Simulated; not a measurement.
A set of 12 reactions (group exchange), with CCSD(T)/CBS values in kJ/mol:

```csv
reaction,ΔE
`[SiH3]OC1CO1` + CH₄ → `CC1CO1` + `O[SiH3]`,-18.5
`C=CN[SiH2][AlH2]` + `BCCl` → `[AlH2][BH]CCl` + `C=CN[SiH3]`,71.2
`C=[C](S)[AlH][OH]` + `N[SiH2]P` → `[OH][AlH][SiH2]P` + `C=C(N)S`,97.5
`O=[CH][GeH3]` + `OC[S][GeH3]` → `[GeH3][S][GeH3]` + `O=CCO`,-124.7
`[CH3][GeH2]/[N]=C\O` + `C[SiH2]P` → `[CH3][GeH2][SiH2]P` + `C/N=C/O`,47.5
`C=C(F)[Te]C` + `N[SiH2]F` → `C[Te][SiH](N)F` + `C=CF`,-84.7
`C[CH]([AlH2])[GeH3]` + `C=[CH][SnH2][F]` → `C=[CH][SnH]([CH3])[F]` + `[AlH2][CH2][GeH3]`,-59.7
`[F][Sc]([F])[Cl]` + CH₄ → `[CH3][Sc]([F])[Cl]` + H–F,238.6
`[NH2][SnH]([F])[O][SiH3]` + CH₄ → `[CH3][SnH]([NH2])[F]` + `O[SiH3]`,64.7
`[CH3][AlH][O][SiH3]` + `FC(F)O[SiH3]` → `C[SiH2]OC(F)F` + `[AlH2][O][SiH3]`,-0.6
`OB(F)CF` + SiH₄ → `OB([SiH3])CF` + H–F,172.8
`OCOB[SeH]` + `F[SiH](F)[SeH]` → `F[Si](F)([SeH])[SeH]` + `BOCO`,-1.6
```

Gas-phase electronic energies from the program, PBE0-D4/def2-TZVP geometries. CCSD(T)/CBS adds triple-zeta CCSD(T) − MP2 to the extrapolated MP2 energy (def2 sets, frozen cores). This one scheme is used for every species. Double bonds are as drawn, so ΔE can hold a change between cis and trans. DFT in def2-TZVPP. B3LYP here is the variant with VWN-RPA as its local correlation; programs differ in this. Elements past krypton have def2 core potentials. For Ge, Sc, Se, Sn, Te outer-core shells are correlated without core-valence functions, which leaves a few kJ/mol of doubt a bond. Scalar relativity is left out up to krypton. One conformer a species, not always the lowest. Close contacts that the SMILES don't draw, and that count in the energies: Cl···B 2.18 Å in `[AlH2][BH]CCl`.

Task: Give the mean, mean absolute and largest difference (level minus CCSD(T)/CBS, kJ/mol) for: PBE-D4, PBE0-D4, B3LYP-D4, ωB97X-V, ωB97M-V, PBE, r2SCAN, PBE0, HF/def2-TZVPP, MP2/def2-TZVPP, SCS-MP2/def2-TZVPP, CCSD/def2-TZVPP, HF/def2-QZVPP, MP2/def2-QZVPP. (Best estimate.)

Result: Computed: 
| level | mean | mean absolute | largest |
| --- | --- | --- | --- |
| PBE-D4 | -1.1 | 8.8 | -29.7 |
| PBE0-D4 | -2.2 | 7.3 | -22.9 |
| B3LYP-D4 | 2.7 | 5.5 | 17.6 |
| ωB97X-V | 2.4 | 5.4 | 17.5 |
| ωB97M-V | 2.6 | 4.0 | 11.7 |
| PBE | -1.1 | 8.5 | -30.8 |
| r2SCAN | 3.2 | 6.1 | 20.5 |
| PBE0 | -2.1 | 6.5 | -23.8 |
| HF/def2-TZVPP | 4.1 | 9.5 | 35.4 |
| MP2/def2-TZVPP | 2.1 | 3.7 | 10.1 |
| SCS-MP2/def2-TZVPP | 3.5 | 4.7 | 13.5 |
| CCSD/def2-TZVPP | 1.6 | 2.9 | 8.9 |
| HF/def2-QZVPP | 4.5 | 10.0 | 35.8 |
| MP2/def2-QZVPP | 1.1 | 3.2 | 7.6 |

The largest T1 diagnostic in the set is 0.016, for `[F][Sc]([F])[Cl]` (customary mark 0.02).

CCSD(T)/CBS is a level of theory with its own doubt, and the functionals carry their triple-zeta basis error, so these figures describe this set and don't rank the functionals.

Wall-clock times of runs on species here (2 to 13 atoms): PBE-D4/def2-TZVPP single point (44 runs), 0.2 to 17 s each on 2 to 4 threads; B3LYP-D4/def2-TZVPP single point (44 runs), 0.25 to 34 s each on 2 to 4 threads; wB97X-V/def2-TZVPP single point (44 runs), 0.4 to 44 s each on 2 to 4 threads; wB97M-V/def2-TZVPP single point (44 runs), 0.55 to 59 s each on 2 to 4 threads; PBE0-D4/def2-TZVP relaxation (44 runs), 0.76 s to 3.3 min each on 2 to 4 threads, plus one NVIDIA H100 GPU for 3 of the runs; PBE0-D4/def2-TZVP vibrational analysis (32 runs), 1.2 s to 3.6 min each on 2 to 4 threads, plus one NVIDIA H100 GPU for one of the runs. They ran on various AMD EPYC, Arm Neoverse and Intel Xeon processors (where recorded). Some hosts and some GPUs were shared with other jobs. The program was a development build.
